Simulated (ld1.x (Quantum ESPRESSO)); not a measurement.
Pseudopotential generation for neptunium: RRKJ, LDA (PZ), fully relativistic.

- Element: Np (Z = 93)
- Generator: ld1.x (Quantum ESPRESSO) 7.5
- Type: norm-conserving RRKJ (Kleinman–Bylander form)
- Functional: LDA (PZ)
- Relativity: fully relativistic
- Frozen core: [Xe] 4f14 5d10
- Valence charge: 15
- Reference configuration: 5f4 6s2 6p6 6d0 7s0 7p0 (charge +3)
- Partial waves: 6p (bound): rc 2.30 bohr; 6d (bound, empty): rc 2.85 bohr; 5f (bound): rc 1.00 bohr; 6s (bound): rc 1.60 bohr
- Local potential: the s channel
- Core correction: Bessel-smoothed model core inside 0.85 bohr
- rho0: 0.005

Open shells are filled in proportion to 2j + 1 (rel_dist='average').

Poles of the logarithmic derivatives, all-electron (AE) and pseudo (PS). s: poles at -5.3, 0.4 (AE) and -5.3, 0.3 (PS) Ry. p1/2: poles at -3.9, 1.5 (AE) and -3.9, 1.3 (PS) Ry. p3/2: poles at -3.1, 2.4 (AE) and -3.1, 2.1 (PS) Ry. d3/2: poles at -1.0, 4.5 (AE) and -1.0, 4.0 (PS) Ry. d5/2: poles at -0.9, 4.8 (AE) and -0.9, 4.2 (PS) Ry. f5/2: poles at -2.0, 1.9 (AE) and -2.0, 2.0 (PS) Ry. f7/2: poles at -1.9, 2.0 (AE) and -1.9, 2.1 (PS) Ry. Test radius 3.12 bohr.

* Largest excitation error: +168 meV (all-electron minus pseudo) for 5f4 6s2 6p6 6d1 7s2 7p0, out of 7 test configurations

An occupied level of the Bessel-basis test differs from the generator's by 0.81 Ry, so cutoffs and ghosts were not judged.

Cost: the run behind this took 3.3 s of wall time on one thread (processor not recorded).
